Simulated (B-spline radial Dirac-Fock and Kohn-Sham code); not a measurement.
These are calculated numbers from an atomic code on a B-spline grid; the model is ΔSCF Dirac-Fock with Breit, self-energy and vacuum polarisation, finite nucleus, configuration average. Free neutral atoms.

Q: Order these X-ray lines by photon energy, lowest first.
A. No Lβ3
B. Bi Lβ1
C. Cd Kα2
D. No Lβ15
E. Mo Kβ1
F. Pt Lγ2

A: B (13022.4 eV), F (13272.0 eV), E (19603.3 eV), D (20701.7 eV), C (22982.2 eV), A (23519.1 eV).
